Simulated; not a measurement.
At+, 84 electrons, occupied as [Hg] 6p4. All-electron calculation, Dirac Kohn-Sham, PBEsol, spin-unpolarised, spherical densities, finite nucleus; open shells fill j = l - 1/2 first; Fermi nuclear charge, rms radius 5.5391 fm. Program: a radial shooting solver on a logarithmic mesh with Libxc functionals.

Spin-orbit splittings of the eigenvalues, e(l+1/2) - e(l-1/2), with zeta = 2 splitting/(2l+1) and mean radii in bohr:

| shell | occ. | splitting (eV) | zeta (eV) | <r> j=l-1/2 | <r> j=l+1/2 |
|---|---|---|---|---|---|
| 2p | 6 | 2598 | 1732 | 0.05197 | 0.06126 |
| 3p | 6 | 585.7 | 390.4 | 0.1560 | 0.1729 |
| 3d | 10 | 123.2 | 49.29 | 0.1498 | 0.1549 |
| 4p | 6 | 146.4 | 97.57 | 0.3633 | 0.3984 |
| 4d | 10 | 27.30 | 10.92 | 0.4001 | 0.4111 |
| 4f | 14 | ? | ? | 0.4149 | 0.4208 |
| 5p | 6 | 29.90 | 19.93 | 0.8346 | 0.9206 |
| 5d | 10 | 3.925 | 1.570 | 1.102 | 1.139 |
| 6p | 4 | 3.342 | 2.228 | 2.275 | 2.572 |

Estimate the 4f splitting.

Answer. 6.495 eV (zeta = 1.856 eV).

Cost: the run behind this took 0.18 s of wall time on one thread (processor not recorded).
